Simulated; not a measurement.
A set of 12 reactions (ligand exchange), with CCSD(T)/CBS values in kJ/mol:

```json
{"reaction": "`F[CH2][AlH][F]` + CH₃NH₂ → `C[NH][AlH][F]` + `CF`", "ΔE": "-124.8"}
{"reaction": "`B[SiH2]N` + `OCCO` → `BOCCO` + `N[SiH3]`", "ΔE": "-165.7"}
{"reaction": "`F[SiH2]C[SiH3]` + `BCS` → `BCS[SiH2]F` + `C[SiH3]`", "ΔE": "-58.7"}
{"reaction": "`OB(Br)O[SiH3]` + `CC[SiH2]O` → `CC[SiH2]O[SiH3]` + `OB(O)Br`", "ΔE": "-14.7"}
{"reaction": "`C[SiH](O)[O][GeH2][OH]` + NH₃ → `[NH2][GeH2][OH]` + `C[SiH](O)O`", "ΔE": "54.0"}
{"reaction": "`C#[C][Al]([F])[F]` + NH₃ → `[NH2][Al]([F])[F]` + `C#C`", "ΔE": "-30.8"}
{"reaction": "`CO[SiH](C)O` + H–F → `CO[SiH](C)F` + H₂O", "ΔE": "-48.7"}
{"reaction": "`[CH3][Sb]([CH3])[SiH3]` + `CC(=N)O` → `C/C(O)=N\\[SiH3]` + `[CH3][SbH][CH3]`", "ΔE": "-8.9"}
{"reaction": "`F[SiH](F)S[SiH2]Cl` + `[NH2][GeH2][Cl]` → `Cl[SiH2][NH][GeH2][Cl]` + `F[SiH](F)S`", "ΔE": "-4.9"}
{"reaction": "`BCB(B)F` + `C=CNC` → `BN(C)C=C` + `BB(C)F`", "ΔE": "-147.3"}
{"reaction": "`B[SiH2]N` + `BO` → `BO[SiH2]B` + NH₃", "ΔE": "-40.1"}
{"reaction": "`F[SiH](F)[AlH2]` + `OCS` → `[AlH2][O]CS` + `F[SiH2]F`", "ΔE": "-183.7"}
```

Isolated molecules relaxed with PBE0-D4/def2-TZVP; ΔE leaves out vibrations. CCSD(T)/CBS is the MP2 limit (def2-TZVPP, def2-QZVPP) plus CCSD(T) − MP2 in def2-TZVPP, frozen cores. This one scheme is used for every species. Functionals use def2-TZVPP. B3LYP here is the variant with VWN-RPA as its local correlation; programs differ in this. Elements past krypton have def2 core potentials. For Br, Ge, Sb outer-core shells are correlated without core-valence functions, which leaves a few kJ/mol of doubt a bond. Scalar relativity is left out up to krypton. Each species was taken in one conformer, which may not be the lowest. Close contacts that the SMILES don't draw, and that count in the energies: S···Al 2.54 Å in `[AlH2][O]CS`.

Question: Give the mean, mean absolute and largest difference (level minus CCSD(T)/CBS, kJ/mol) for: PBE-D4, PBE0-D4, B3LYP-D4, ωB97X-V, B2PLYP, PBE, r2SCAN, PBE0, HF/def2-TZVPP, CCSD/def2-TZVPP, CCSD(T)/def2-TZVPP, HF/def2-QZVPP, MP2/def2-QZVPP, CCSD/CBS(def2). (Best estimate.)

Answer: the program gave:
| level | mean | mean absolute | largest |
| --- | --- | --- | --- |
| PBE-D4 | 5.6 | 6.7 | 12.9 |
| PBE0-D4 | 4.1 | 5.0 | 9.3 |
| B3LYP-D4 | -0.2 | 2.5 | -6.0 |
| ωB97X-V | 1.1 | 2.8 | 7.0 |
| B2PLYP | -2.1 | 2.5 | -8.5 |
| PBE | 5.2 | 7.5 | 16.2 |
| r2SCAN | 0.3 | 3.4 | -8.1 |
| PBE0 | 3.7 | 5.5 | 12.0 |
| HF/def2-TZVPP | -4.5 | 7.2 | -20.0 |
| CCSD/def2-TZVPP | -1.0 | 2.1 | -6.4 |
| CCSD(T)/def2-TZVPP | -0.6 | 2.1 | -4.1 |
| HF/def2-QZVPP | -5.0 | 7.8 | -21.0 |
| MP2/def2-QZVPP | -2.5 | 3.2 | -13.6 |
| CCSD/CBS(def2) | -0.3 | 1.6 | 3.7 |

The largest T1 diagnostic in the set is 0.014, for `BO` (customary mark 0.02).

CCSD(T)/CBS is a level of theory with its own doubt, and the functionals carry their triple-zeta basis error, so these figures describe this set and don't rank the functionals.

Wall-clock times of runs on species here (2 to 15 atoms): PBE-D4/def2-TZVPP single point (45 runs), 0.2 to 15 s each on 2 to 4 threads, plus one NVIDIA H100 GPU for 4 of the runs; B3LYP-D4/def2-TZVPP single point (45 runs), 0.25 to 12 s each on 2 to 4 threads, plus one NVIDIA H100 GPU for 4 of the runs; wB97X-V/def2-TZVPP single point (45 runs), 0.4 to 18 s each on 2 to 4 threads, plus one NVIDIA H100 GPU for 4 of the runs; MP2/def2-QZVPP single point (35 runs), 4.4 to 54 s each on 2 to 4 threads, plus one NVIDIA H100 GPU for 5 of the runs; PBE0-D4/def2-TZVP relaxation (45 runs), 0.76 s to 4.6 min each on 2 to 4 threads, plus one NVIDIA H100 GPU for 5 of the runs; PBE0-D4/def2-TZVP vibrational analysis (37 runs), 0.8 s to 6.4 min each on 2 to 4 threads, plus one NVIDIA H100 GPU for one of the runs. They ran on various AMD EPYC, Arm Neoverse and Intel Xeon processors (where recorded). Some hosts and some GPUs were shared, so the times are rough. The program was a development build.
